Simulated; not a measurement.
Reaction (formal exchange of groups at the Si–Cl bond): `Cl[SiH]1CO[SiH2]1` + CH₄ → `C[SiH]1CO[SiH2]1` + HCl

Gas-phase electronic energies from the program, PBE0-D4/def2-TZVP geometries. CCSD(T)/CBS is the MP2 limit (def2-TZVPP, def2-QZVPP) plus CCSD(T) − MP2 in def2-TZVPP, frozen cores. This one scheme is used for every species. Functionals use def2-TZVPP. B3LYP here is the variant with VWN-RPA as its local correlation; programs differ in this.

`Cl[SiH]1CO[SiH2]1`:

Cartesian coordinates in Å:
```
Cl 2.160 1.136 -1.525
Si 0.258 0.558 -0.996
C 0.109 -1.215 -0.284
O -0.534 -0.921 0.975
Si -0.510 0.740 1.190
H -0.621 0.849 -2.157
H 1.077 -1.698 -0.114
H -0.520 -1.899 -0.862
H -1.859 1.269 1.525
H 0.439 1.181 2.248
```

CH₄:

Cartesian coordinates in Å:
```
C 0.000 0.000 0.000
H 0.231 0.562 0.905
H -1.074 0.029 -0.181
H 0.320 -1.034 0.123
H 0.523 0.444 -0.846
```

`C[SiH]1CO[SiH2]1`:

Cartesian coordinates in Å:
```
C -1.569 1.109 0.654
Si -0.336 0.384 -0.553
C 1.502 0.367 0.028
O 1.770 -1.052 0.082
Si 0.367 -1.827 -0.403
H -2.593 0.894 0.336
H -1.458 2.194 0.716
H -1.428 0.690 1.652
H -0.529 0.985 -1.904
H 1.661 0.805 1.019
H 2.202 0.845 -0.665
H 0.579 -2.664 -1.619
H -0.167 -2.730 0.658
```

HCl:

Z-matrix (Å, degrees):
```
Cl
H 1 1.279
```

```
             level  ΔE (kJ/mol)  difference from CCSD(T)/CBS
            PBE-D4        101.5                         -0.6
         r2SCAN-D4        106.2                          4.1
          B3LYP-D4        106.0                          3.9
           ωB97X-V        102.7                          0.6
               PBE        102.3                          0.2
            r2SCAN        106.7                          4.6
              PBE0        102.6                          0.5
     HF/def2-TZVPP        112.3                         10.2
SCS-MP2/def2-TZVPP        103.7                          1.6
   CCSD/def2-TZVPP         98.9                         -3.2
CCSD(T)/def2-TZVPP         98.6                         -3.5
     HF/def2-QZVPP        112.3                         10.2
    MP2/def2-QZVPP        105.6                          3.5
SCS-MP2/def2-QZVPP        105.7                          3.6
      HF/CBS(def2)        112.3                         10.2
     MP2/CBS(def2)        107.1                          5.0
       CCSD(T)/CBS        102.1                            0
```

Largest T1 diagnostic among the species: 0.012.

In def2-TZVPP, CCSD(T) changes the Hartree–Fock value by −13.7 kJ/mol (the triples alone add −0.4 kJ/mol) and MP2 changes it by −8.7 kJ/mol.

CCSD(T)/CBS has its own doubt, a few kJ/mol and more with outer-core shells, so smaller differences from it don't rank the levels.

Wall-clock times of runs on species here (2 to 13 atoms): PBE-D4/def2-TZVPP single point (4 runs), 0.25 to 3.5 s each; PBE0-D4/def2-TZVPP single point (4 runs), 0.2 to 4.2 s each; B3LYP-D4/def2-TZVPP single point (4 runs), 0.25 to 6 s each; r2SCAN-D4/def2-TZVPP single point (4 runs), 0.6 to 6.5 s each; PBE0-D4/def2-TZVP relaxation (4 runs), 0.65 to 46 s each; CCSD(T)/def2-TZVPP single point (4 runs), 0.25 s to 4 min each. They ran on 2 to 4 threads of Arm Neoverse V1 or Arm Neoverse V2 (where recorded). Some hosts were shared with other jobs. The program was a development build.
